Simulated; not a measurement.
Program: an electronic-structure code. Geometries: PBE0-D4/def2-TZVP. ΔE: electronic, gas phase. CCSD(T)/CBS adds triple-zeta CCSD(T) − MP2 to the extrapolated MP2 energy (def2 sets, frozen cores). DFT in def2-TZVPP. B3LYP here is the variant with VWN-RPA as its local correlation; programs differ in this. For Ti outer-core shells are correlated without core-valence functions, which leaves a few kJ/mol of doubt a bond. Scalar relativity is left out up to krypton. One conformer a species, not always the lowest.

Consider the redistribution: `[OH][Ti]([SH])([Cl])[Cl]` + `CC1=CC(C(F)(F)F)=[O+][Ti-]([F])([F])([F])[O]1` → `CC1=CC(C(F)(F)F)=[O+][Ti-]([OH])([Cl])([Cl])[O]1` + `[F][Ti]([F])([F])[SH]`.

`[OH][Ti]([SH])([Cl])[Cl]`:

```xyz
7

O    -0.665    0.297    1.571
Ti    0.254   -0.024    0.124
S    -1.168    0.482   -1.568
Cl    2.048    1.227   -0.012
Cl    0.827   -2.131   -0.010
H    -1.069   -0.025    2.377
H    -0.225    0.176   -2.482
```

`CC1=CC(C(F)(F)F)=[O+][Ti-]([F])([F])([F])[O]1`:

Z-matrix (Å, degrees):
```
Ti
O 1 1.952
F 1 1.749 2 121.4
F 1 1.749 2 121.3 3 -162.6
C 1 2.989 2 17.7 3 -81.2
F 1 1.757 2 86.8 3 98.7
O 1 2.049 2 80.8 3 -81.3
C 5 1.531 1 140.3 2 0.0
C 5 1.366 1 99.3 2 -179.9
C 7 1.253 1 136.1 2 -0.0
F 8 1.330 5 110.0 1 -60.2
F 8 1.333 5 111.9 1 179.5
F 8 1.330 5 110.1 1 59.3
H 9 1.078 5 120.0 1 -179.9
C 10 1.490 7 117.4 1 -179.5
H 15 1.088 10 112.4 7 -174.3
H 15 1.092 10 109.1 7 -51.8
H 15 1.093 10 108.6 7 64.5
```

`CC1=CC(C(F)(F)F)=[O+][Ti-]([OH])([Cl])([Cl])[O]1`:

Z-matrix (Å, degrees):
```
Ti
O 1 1.951
O 1 1.779 2 127.6
Cl 1 2.201 2 114.9 3 -156.9
C 1 2.997 2 17.2 3 -80.2
Cl 1 2.211 2 90.2 3 100.0
O 1 2.086 2 80.0 3 -73.3
H 1 2.435 2 122.4 3 -23.0
C 5 1.531 1 139.8 2 -4.9
C 5 1.367 1 99.7 2 177.1
C 7 1.254 1 134.9 2 -8.9
F 9 1.329 5 110.2 1 -56.9
F 9 1.330 5 110.0 1 62.7
F 9 1.334 5 111.9 1 -177.2
H 10 1.078 5 120.1 1 177.5
C 11 1.492 7 117.2 1 -173.3
H 16 1.088 11 112.4 7 179.9
H 16 1.093 11 108.7 7 58.2
H 16 1.093 11 109.2 7 -58.2
```

`[F][Ti]([F])([F])[SH]`:

Z-matrix (Å, degrees):
```
Ti
F 1 1.738
F 1 1.744 2 112.1
F 1 1.744 2 112.2 3 121.4
S 1 2.273 2 105.7 3 -119.3
H 5 1.349 1 90.7 2 -179.6
```

```tsv
level	ΔE (kJ/mol)
r2SCANh-D4	20.2
CAM-B3LYP-D4	22.9
B3LYP	22.9
SCS-MP2/def2-QZVPP	27.3
```

(1) What does CCSD(T)/CBS give? (Best estimate.)

Largest T1 diagnostic among the species: 0.026, so the coupled-cluster value is less sure than usual.

Results:

(1) The program gave: +24.9 kJ/mol. The listed levels differ from it by -4.7, -2.0, -2.0, 2.4 kJ/mol.

From PBE to PBE0 (25 % exact exchange), in def2-TZVPP and without D4, ΔE moves by +3.5 kJ/mol. In def2-TZVPP, CCSD(T) changes the Hartree–Fock value by −8.0 kJ/mol (the triples alone add −1.0 kJ/mol) and MP2 changes it by −3.8 kJ/mol.

CCSD(T)/CBS has its own doubt, a few kJ/mol and more with outer-core shells, so smaller differences from it don't rank the levels.

Wall times of runs on species here (6 to 19 atoms): PBE0-D4/def2-TZVPP single point (4 runs), 2.1 to 17 s each on 4 to 11 threads, plus one NVIDIA H100 GPU for 2 of the runs; CAM-B3LYP-D4/def2-TZVPP single point (4 runs), 2.5 to 11 s each on 4 to 11 threads, plus one NVIDIA H100 GPU for 2 of the runs; r2SCANh-D4/def2-TZVPP single point (4 runs), 2.4 to 13 s each on 4 to 11 threads, plus one NVIDIA H100 GPU for 2 of the runs; MP2/def2-QZVPP single point (4 runs), 6 to 51 s each on 4 to 11 threads, plus one NVIDIA H100 GPU for 2 of the runs; PBE0-D4/def2-TZVP vibrational analysis (2 runs), 2.1 to 2.5 min each on 4 threads; CCSD(T)/def2-TZVPP single point (4 runs), 87 s to 4.1 min each on 4 to 11 threads, plus one NVIDIA H100 GPU for 2 of the runs. They ran on various AMD EPYC, Arm Neoverse and Intel Xeon processors. The hosts were shared with other jobs. The program was a development build.
